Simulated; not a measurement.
Reactions of C$_{2}$H$_{10}$AlNSi (`C[SiH](C)[NH][AlH2]`).

Computed with an electronic-structure code on PBE0-D4/def2-TZVP structures; ΔE is electronic, products minus reactants. CCSD(T)/CBS adds triple-zeta CCSD(T) − MP2 to the extrapolated MP2 energy (def2 sets, frozen cores). This one scheme is used for every species. Functionals use def2-TZVPP. Elements past krypton have def2 core potentials. For Ga, Nb, Sn outer-core shells are correlated without core-valence functions, which leaves a few kJ/mol of doubt a bond. Scalar relativity is left out up to krypton. One conformer a species, not always the lowest.

```json
{"reaction": "`C[SiH](C)[NH][AlH2]` + `[NH2][GaH2]` → `C[SiH](C)[NH][GaH2]` + `[NH2][AlH2]`", "CCSD(T)/CBS(def2) (kJ/mol)": "?"}
{"reaction": "`C[SiH](C)[NH][AlH2]` + `CNC` → `CN(C)[SiH](C)C` + `[NH2][AlH2]`", "CCSD(T)/CBS(def2) (kJ/mol)": "10"}
{"reaction": "`C[SiH](C)[NH][AlH2]` + `C#N` → `C[SiH](C)C#N` + `[NH2][AlH2]`", "CCSD(T)/CBS(def2) (kJ/mol)": "8"}
{"reaction": "`C[SiH](C)[NH][AlH2]` + `F[SiH2]NP` → `C[SiH](C)NP` + `F[SiH2][NH][AlH2]`", "CCSD(T)/CBS(def2) (kJ/mol)": "-5"}
{"reaction": "`C[SiH](C)[NH][AlH2]` + `FC1([SiH3])C=C1` → `C[SiH]([SiH3])[NH][AlH2]` + `CC1(F)C=C1`", "CCSD(T)/CBS(def2) (kJ/mol)": "22"}
{"reaction": "`C[SiH](C)[NH][AlH2]` + `[CH3][Nb](=[NH])([NH2])[F]` → `C[N]=[Nb]([CH3])([NH2])[F]` + `C[SiH2][NH][AlH2]`", "CCSD(T)/CBS(def2) (kJ/mol)": "?"}
{"reaction": "`C[SiH](C)[NH][AlH2]` + `BNB` → `B[NH][AlH2]` + `BN[SiH](C)C`", "CCSD(T)/CBS(def2) (kJ/mol)": "-13"}
{"reaction": "`C[SiH](C)[NH][AlH2]` + `[OH][Sn][OH]` → `C[O][Sn][OH]` + `C[SiH2][NH][AlH2]`", "CCSD(T)/CBS(def2) (kJ/mol)": "?"}
{"reaction": "`C[SiH](C)[NH][AlH2]` + `CC[SiH2]F` → `C[SiH](C)[SiH2]F` + `CC[NH][AlH2]`", "CCSD(T)/CBS(def2) (kJ/mol)": "145"}
{"reaction": "`C[SiH](C)[NH][AlH2]` + `N=CF` → `C/N=C\\F` + `C[SiH2][NH][AlH2]`", "CCSD(T)/CBS(def2) (kJ/mol)": "66"}
```

(1) Fill in the missing values. (An estimate is asked.)

Largest T1 diagnostic: 0.020, for `[CH3][Nb](=[NH])([NH2])[F]`.

Results:

(1) The calculation gave: `C[SiH](C)[NH][AlH2]` + `[NH2][GaH2]` → `C[SiH](C)[NH][GaH2]` + `[NH2][AlH2]`: -2.7 kJ/mol; `C[SiH](C)[NH][AlH2]` + `[CH3][Nb](=[NH])([NH2])[F]` → `C[N]=[Nb]([CH3])([NH2])[F]` + `C[SiH2][NH][AlH2]`: +57.3 kJ/mol; `C[SiH](C)[NH][AlH2]` + `[OH][Sn][OH]` → `C[O][Sn][OH]` + `C[SiH2][NH][AlH2]`: +107.1 kJ/mol.

Wall-clock times of runs on species here (3 to 19 atoms): PBE0-D4/def2-TZVPP single point (27 runs), 0.3 to 20 s each on 2 to 4 threads, plus one NVIDIA H100 GPU for 5 of the runs; PBE0-D4/def2-TZVP relaxation (27 runs), 1.3 s to 4.8 min each on 2 to 4 threads, plus one NVIDIA H100 GPU for 6 of the runs; CCSD(T)/def2-TZVPP single point (27 runs), 0.6 s to 24 min each on 2 to 4 threads, plus one NVIDIA H100 GPU for 7 of the runs; PBE0-D4/def2-TZVP vibrational analysis (21 runs), 3.6 s to 6.3 min each on 2 to 4 threads, plus one NVIDIA H100 GPU for 3 of the runs. They ran on various AMD EPYC and Arm Neoverse processors (where recorded). Some hosts and some GPUs were shared, so the times are rough. The program was a development build.
